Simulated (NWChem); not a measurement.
|  | SMILES | formula | geometry optimised at |
|---|---|---|---|
| A | [PH3]->[CuH] | CuPH4 | PBE-D3(BJ)/def2-SVP |
| B | [OH][AlH][F] | AlH2OF | PBE0/def2-SVP |
| C | [MgH][SeH] | MgH2Se | PBE-D3(BJ)/def2-SVP |
| D | [GaH]([Cl])[OH] | GaH2OCl | PBE0/def2-SVP |

Q: Rank by dipole moment, lowest first, as NWChem gives it at LC-BLYP (range parameter 0.33 per bohr)/def2-TZVP. Flexible species stand in one conformer each, which need not be the lowest.

A: B (0.90 D), C (1.26 D), D (3.12 D), A (5.68 D)
